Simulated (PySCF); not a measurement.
Dipole moment (D) of eight silicon and germanium compounds: PBE beside r2SCAN, computed with PySCF for isolated molecules in the bases named; differences from unrounded values. The eight are the first of their class met in an unordered collection, after screening for sound electronic states; none was chosen by its value, except that the dipole had to exceed 0.05 D. Each molecule has one DFT geometry for both levels.

```json
[
 {"molecule": "CH6O2Si2, SMILES O=C[SiH2]O[SiH3]", "basis": "def2-TZVP", "r2SCAN": "2.33"},
 {"molecule": "C2H11NSi3, SMILES [SiH3]N1[SiH2]CC[SiH2]1", "basis": "def2-TZVP", "r2SCAN": "1.46"},
 {"molecule": "C3H7FSi2, SMILES C#C[SiH2][C@H](F)[SiH3]", "basis": "def2-TZVP", "r2SCAN": "1.97"},
 {"molecule": "Si(Me)2(OH)2 (C2H8O2Si), SMILES C[Si](O)(C)O", "basis": "def2-TZVP", "r2SCAN": "2.21"},
 {"molecule": "CH10N2Si3, SMILES N[Si@@]1([SiH3])NC[SiH2]1", "basis": "def2-TZVP", "r2SCAN": "1.51"},
 {"molecule": "GeH6O2Si, SMILES [OH][GeH2][O][SiH3]", "basis": "def2-TZVP", "r2SCAN": "1.17"},
 {"molecule": "C₃H₈OSi, SMILES OC1([SiH3])CC1", "basis": "def2-TZVP", "r2SCAN": "1.26"},
 {"molecule": "C₃H₇NSi, SMILES [SiH3]N1C=CC1", "basis": "def2-TZVP", "r2SCAN": "0.44"}
]
```

Problem. Estimate the PBE values and say how PBE differs from r2SCAN over the set. (The exact figures need the calculation; the answer reports its results.)

Solution. 
```json
[
 {"molecule": "CH6O2Si2, SMILES O=C[SiH2]O[SiH3]", "PBE": "2.22", "difference": "-0.12"},
 {"molecule": "C2H11NSi3, SMILES [SiH3]N1[SiH2]CC[SiH2]1", "PBE": "1.46", "difference": "0.00"},
 {"molecule": "C3H7FSi2, SMILES C#C[SiH2][C@H](F)[SiH3]", "PBE": "1.83", "difference": "-0.14"},
 {"molecule": "Si(Me)2(OH)2 (C2H8O2Si), SMILES C[Si](O)(C)O", "PBE": "2.14", "difference": "-0.07"},
 {"molecule": "CH10N2Si3, SMILES N[Si@@]1([SiH3])NC[SiH2]1", "PBE": "1.55", "difference": "0.04"},
 {"molecule": "GeH6O2Si, SMILES [OH][GeH2][O][SiH3]", "PBE": "1.14", "difference": "-0.03"},
 {"molecule": "C₃H₈OSi, SMILES OC1([SiH3])CC1", "PBE": "1.23", "difference": "-0.03"},
 {"molecule": "C₃H₇NSi, SMILES [SiH3]N1C=CC1", "PBE": "0.42", "difference": "-0.02"}
]
```
PBE lies below r2SCAN in 6 and above it in 1 of the eight; the mean signed difference is -0.05 and the largest -0.14 D.
